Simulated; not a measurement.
`[SiH3][CH2][AlH][S][SiH3]` + `OB(O)O[SiH3]` → `OB(O[SiH3])O[SiH3]` + `[CH3][AlH][S][SiH3]`  (ligand exchange at the Si–C bond)

Program: an electronic-structure code. Geometries: PBE0-D4/def2-TZVP. ΔE: electronic, gas phase. CBS: MP2 limit from def2 TZ/QZ plus the TZ coupled-cluster correction, frozen cores. DFT in def2-TZVPP. B3LYP here is the variant with VWN-RPA as its local correlation; programs differ in this. One conformer a species, not always the lowest.

| level | ΔE (kJ/mol) |
| --- | --- |
| B3LYP-D4 | -71.2 |
| ωB97X-V | -66.8 |

What does CCSD(T)/CBS give? (Best estimate.)

The program gave: -65.4 kJ/mol. The listed levels differ from it by -5.8, -1.4 kJ/mol.

Largest T1 diagnostic among the species: 0.012.

In def2-TZVPP, CCSD(T) changes the Hartree–Fock value by +21.1 kJ/mol (the triples alone add +3.0 kJ/mol) and MP2 changes it by +21.0 kJ/mol. From PBE to PBE0 (25 % exact exchange), in def2-TZVPP and without D4, ΔE moves by −3.2 kJ/mol.

CCSD(T)/CBS has its own doubt, a few kJ/mol and more with outer-core shells, so smaller differences from it don't rank the levels.

Wall times of runs on species here: PBE0-D4/def2-TZVP vibrational analysis (2 runs), 1.9 to 5.4 min each. They ran on 4 threads of Arm Neoverse V1 (where recorded). Some shared hosts; development build.
